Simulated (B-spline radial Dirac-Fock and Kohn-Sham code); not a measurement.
## Binding energies of No³⁺

System: No³⁺, [Rn] 5f13; nuclear rms radius 5.8989 fm (A = 259).

Input of the calculation (task.json; shells as n, l, electrons):

```json
{"items": [{
  "Z": 102,
  "q": 3,
  "cfg": [[1, 0, 2], [2, 0, 2], [2, 1, 6], [3, 0, 2], [3, 1, 6], [3, 2, 10], [4, 0, 2], [4, 1, 6], [4, 2, 10], [4, 3, 14], [5, 0, 2], [5, 1, 6], [5, 2, 10], [5, 3, 13], [6, 0, 2], [6, 1, 6]],
  "A": 259,
  "rrms": 5.8989,
  "do": ["binding"]
}]}
```

Command: `python xray_run.py task.json out`

Method: Dirac-Fock energy differences between relaxed states, corrected for Breit and QED terms. Computed with a B-spline atomic structure program. The model has no electron correlation. Energies are counted from the vacuum level. Subshells whose hole state is unreliable or did not converge are left out.

All terms are in eV, carry their sign (relaxation lowers the binding energy) and add up to the binding energy; ⟨r⟩ is the mean radius of the orbital in the initial state.

| subshell | −ε (Koopmans) | relaxation | Gaunt | retardation | self-energy | vacuum polarisation | binding energy | ⟨r⟩ (bohr) |
| --- | --- | --- | --- | --- | --- | --- | --- | --- |
| K | 150420.6 | -116.98 | -768.31 | 74.91 | -527.36 | 155.26 | 149238.1 | 0.012 |
| L1 | 29497.2 | -70.51 | -99.32 | 8.09 | -93.12 | 27.00 | 29269.3 | 0.048 |
| L2 | 28532.2 | -77.24 | -165.58 | 14.11 | -13.67 | 4.68 | 28294.5 | 0.038 |
| L3 | 22040.2 | -68.66 | -98.19 | 24.89 | -8.70 | -0.74 | 21888.8 | 0.050 |
| M1 | 7798.5 | -41.37 | -20.74 | 1.80 | -21.88 | 6.44 | 7722.7 | 0.125 |
| M2 | 7354.9 | -43.30 | -33.97 | 2.28 | -3.84 | 1.25 | 7277.3 | 0.117 |
| M3 | 5806.1 | -38.55 | -19.58 | 5.24 | -2.44 | -0.23 | 5750.6 | 0.138 |
| M4 | 5124.3 | -42.71 | -15.00 | 1.55 | 1.21 | -0.26 | 5069.1 | 0.118 |
| M5 | 4833.5 | -41.25 | -10.64 | 1.68 | 0.51 | -0.24 | 4783.5 | 0.124 |
| N1 | 2171.6 | -20.94 | -5.12 | 0.45 | -6.07 | 1.80 | 2141.7 | 0.270 |
| N2 | 1963.5 | -21.26 | -8.44 | 0.53 | -0.97 | 0.34 | 1933.7 | 0.267 |
| N3 | 1534.6 | -18.72 | -4.37 | 1.32 | -0.60 | -0.08 | 1512.1 | 0.305 |
| N4 | 1208.7 | -19.25 | -2.72 | 0.23 | 0.36 | -0.08 | 1187.3 | 0.298 |
| N5 | 1133.1 | -18.55 | -1.63 | 0.28 | 0.18 | -0.08 | 1113.3 | 0.309 |
| O1 | 543.9 | -9.29 | -1.25 | 0.10 | -1.64 | 0.49 | 532.3 | 0.550 |
| O2 | 455.0 | -8.95 | -2.01 | 0.11 | -0.23 | 0.09 | 444.0 | 0.566 |
| O3 | 343.2 | -7.33 | -0.92 | 0.32 | -0.13 | -0.03 | 335.1 | 0.645 |
| O4 | 211.4 | -6.42 | -0.40 | 0.03 | 0.10 | -0.02 | 204.7 | 0.704 |
| O5 | 194.4 | -5.95 | -0.16 | 0.04 | 0.06 | -0.02 | 188.4 | 0.732 |
| O6,7 | 45.08 | -3.51 | 0.15 | -0.03 | 0.05 | -0.01 | 41.73 | 1.011 |
| P1 | 106.3 | -1.74 | -0.24 | 0.01 | -0.34 | 0.10 | 104.1 | 1.213 |
| P2 | 76.61 | -1.48 | -0.33 | 0.01 | -0.04 | 0.02 | 74.78 | 1.325 |
| P3 | 56.99 | -0.85 | -0.12 | 0.05 | -0.01 | -0.01 | 56.05 | 1.576 |

For the deepest level, K (1s), the Breit terms make up -0.465 % of the binding energy, QED -0.249 % and orbital relaxation -0.078 %.

Going to the tabulated ground configuration of the next ion removes an electron from O6,7 (5f), computed at 41.73 eV. NIST lists 41.5 ± 0.4 eV as the ionisation energy of this species (semi-empirical), -0.23 eV from the computed value, within the stated uncertainty.
